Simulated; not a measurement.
Reactions of GaH$_{5}$OSSi, SMILES `[SiH3][O][GaH][SH]`.

Isolated molecules relaxed with PBE0-D4/def2-TZVP; ΔE leaves out vibrations. CCSD(T)/CBS adds triple-zeta CCSD(T) − MP2 to the extrapolated MP2 energy (def2 sets, frozen cores). This one scheme is used for every species. Functionals use def2-TZVPP. def2 core potentials past Kr. For Ga, Sn outer-core shells are correlated without core-valence functions, which leaves a few kJ/mol of doubt a bond. Scalar relativity is left out up to krypton. One conformer a species, not always the lowest.

| reaction | CCSD(T)/CBS(def2) (eV) |
| --- | --- |
| `[SiH3][O][GaH][SH]` + CH₃OH → `C[O][GaH][SH]` + silanol | 0.22 |
| `[SiH3][O][GaH][SH]` + `[CH3][Sn]([OH])([OH])[OH]` → `[OH][Ga]([SH])[O][SiH3]` + `[CH3][SnH]([OH])[OH]` | ? |
| `[SiH3][O][GaH][SH]` + H–F → `[F][GaH][O][SiH3]` + H₂S | ? |
| `[SiH3][O][GaH][SH]` + `CC(O)O` → `CC(O)O[SiH3]` + `[OH][GaH][SH]` | 0.27 |
| `[SiH3][O][GaH][SH]` → `[OH][GaH][SH]` + `[SiH2]` | 3.51 |
| `[SiH3][O][GaH][SH]` + propene → `C/C=[CH]\[GaH][SH]` + silanol | 0.85 |
| `[SiH3][O][GaH][SH]` + `C#CCCCl` → `C#[C][GaH][SH]` + `[SiH3]OCCCl` | 1.06 |

Problem. Fill in the missing values. (Best estimate.)

Solution. The calculation gave: `[SiH3][O][GaH][SH]` + `[CH3][Sn]([OH])([OH])[OH]` → `[OH][Ga]([SH])[O][SiH3]` + `[CH3][SnH]([OH])[OH]`: -0.12 eV; `[SiH3][O][GaH][SH]` + H–F → `[F][GaH][O][SiH3]` + H₂S: +0.09 eV.

Largest T1 diagnostic: 0.014, for `[SiH2]`.

Wall-clock times of runs on species here (2 to 13 atoms): PBE0-D4/def2-TZVPP single point (19 runs), 0.15 to 12 s each on 2 to 4 threads; CCSD(T)/def2-TZVPP single point (19 runs), 0.25 s to 8.4 min each on 2 to 4 threads, plus one NVIDIA H100 GPU for 2 of the runs. They ran on various AMD EPYC, Arm Neoverse and Intel Xeon processors (where recorded). Some hosts and some GPUs were shared, and the program was a development build.
